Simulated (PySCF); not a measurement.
PySCF was given this input:
```python
from pyscf import gto, scf, dft

mol = gto.Mole()
mol.atom = '''
    Sb    0.00000000    0.00000000    0.00000000
'''
mol.basis = 'def2-tzvp'
mol.ecp = {'Sb': 'def2-tzvp'}
mol.charge = 1
mol.spin = 2
mol.verbose = 4
mol.build()

mf = dft.UKS(mol)
mf.xc = 'b3lyp'
mf.kernel()
```

Task: What is the computed total energy (B3LYP/def2-TZVP run with PySCF)?

Result: -239.9655 Eh

Task: Predict the <S^2> from B3LYP/def2-TZVP.

Result: 2.002

Task: Estimate the HOMO energy that B3LYP/def2-TZVP returns for this input.

Result: -13.35 eV

Task: What is the computed number of basis functions (B3LYP/def2-TZVP)?

Result: 50

These values belong to the state on which the SCF converged, which isn't shown to be the lowest.
